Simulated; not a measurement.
Reactions of `C[CH2][InH][OH]`.

Gas-phase electronic energies from the program, PBE0-D4/def2-TZVP geometries. CCSD(T)/CBS adds triple-zeta CCSD(T) − MP2 to the extrapolated MP2 energy (def2 sets, frozen cores). This one scheme is used for every species, atoms too. No spin–orbit coupling; open shells (•) take unrestricted orbitals. Elements past krypton have def2 core potentials. Bonds to In, Zn are less sure, by a few kJ/mol each and by 10 to 20 or more in all where they break to atoms, as the def2 sets lack core-valence functions. Scalar relativity is left out up to krypton. One conformer a species, not always the lowest.

**Question.** Order these by ΔE at CCSD(T)/CBS, lowest first. (Estimate.)
A. `C[CH2][InH][OH]` + H–F → `[OH][InH][F]` + `CC`
B. `C[CH2][InH][OH]` + H–F → `C[CH2][InH][F]` + H₂O
C. `C[CH2][InH][OH]` + `F[C](F)F`• → `C[CH2][In][OH]`• + `FC(F)F`
D. `C[CH2][InH][OH]` + H₂S → `[OH][InH][SH]` + `CC`
E. `C[CH2][InH][OH]` + `[OH]`• → `C[CH2][In][OH]`• + H₂O
F. `C[CH2][InH][OH]` + `[CH3][ZnH]` → `CC[CH2][ZnH]` + `[OH][InH2]`
G. `C[CH2][InH][OH]` + `CCC` → `C[CH2][InH][CH](C)C` + H₂O
H. `C[CH2][InH][OH]` → H• + `C[CH2][In][OH]`•

**Answer.** E (-230.5 kJ/mol), C (-179.9 kJ/mol), D (-121.7 kJ/mol), A (-87.7 kJ/mol), B (-42.1 kJ/mol), F (+32.6 kJ/mol), G (+79.9 kJ/mol), H (+299.0 kJ/mol).

Largest T1 diagnostic: 0.018, for `C[CH2][In][OH]`•.

Wall-clock times of runs on species here (2 to 19 atoms): PBE0-D4/def2-TZVP relaxation (17 runs), 0.6 to 70 s each on 2 to 4 threads, plus one NVIDIA H100 GPU for one of the runs; PBE0-D4/def2-TZVP vibrational analysis (13 runs), 0.8 s to 2.1 min each on 2 to 4 threads. They ran on various AMD EPYC, Arm Neoverse and Intel Xeon processors (where recorded). Some hosts and some GPUs were shared, so the times are rough. The program was a development build.
